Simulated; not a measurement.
Molecule: C₂H₁₀GeN₂, net charge 0, singlet state. SMILES: [CH3][Ge]([CH3])([NH2])[NH2]
Geometry: optimised at B3LYP-D3(BJ)/def2-TZVP.

Wanted: vertical triplet-singlet gap (E(triplet) - E(singlet); each state is the SCF solution reached for its spin), in eV. Correlated levels leave the core frozen unless marked. Open shells are spin-unrestricted. No spin-orbit coupling. The frozen core is the preceding noble-gas configuration, with the filled d and f shells of earlier blocks. Non-relativistic. 

| level | program | vertical triplet-singlet gap (eV) |
|---|---|---|
| SVWN5/def2-TZVPD | unnamed code | ___ |
| PBE/def2-TZVPD | unnamed code | 5.06 |
| r2SCAN/def2-TZVPD | unnamed code | 5.36 |
| B3LYP/def2-TZVPD | unnamed code | 5.46 |
| PBE0/def2-TZVPD | unnamed code | 5.52 |
| BHLYP/def2-TZVPD | unnamed code | 5.59 |
| CAM-B3LYP/def2-TZVPD | unnamed code | 5.73 |
| wB97M-V/def2-TZVPD | unnamed code | ___ |
| wB97X-V/def2-TZVPD | unnamed code | ___ |
| B2PLYP/def2-TZVPD | unnamed code | ___ |
| SCS-MP2/aug-cc-pVDZ | unnamed code | 5.81 |
| CCSD/aug-cc-pVDZ | unnamed code | 5.52 |

What belongs in the gaps?


- SVWN5/def2-TZVPD, vertical triplet-singlet gap (eV): 5.09
- wB97M-V/def2-TZVPD, vertical triplet-singlet gap (eV): 5.89
- wB97X-V/def2-TZVPD, vertical triplet-singlet gap (eV): 5.98
- B2PLYP/def2-TZVPD, vertical triplet-singlet gap (eV): 5.71
